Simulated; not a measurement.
The gradient vanishes at this geometry of GaH4 (point group C3v).

```xyz
5

Ga    -0.0005     0.0000    -0.3649
H      0.0018     0.0000     1.5987
H      1.5632     0.0000    -0.4098
H     -0.7822     1.3540    -0.4120
H     -0.7822    -1.3540    -0.4120
```
Charge 0, spin multiplicity 2.

### Question
A frequency calculation with r2SCAN0/def2-TZVP, unrestricted follows. What does it show?

### Answer
Saddle of order 2, 458i, 454i cm⁻¹. Harmonic wavenumbers (cm⁻¹): 458i, 454i, 631, 731, 766, 767, 1984, 1984, 1986. The lowest imaginary mode moves mainly H2, H3. Stepping along it and relaxing lowers the energy by 22.4 kcal/mol: it rearranges (lost Ga1–H3; formed H2–H3) to a loose complex of GaH₂ and H₂; the H₂ unit (H2–H3 0.75 Å) sits side-on to Ga1, and the point group is then Cs (minimum). At the final point <S²> = 0.75.
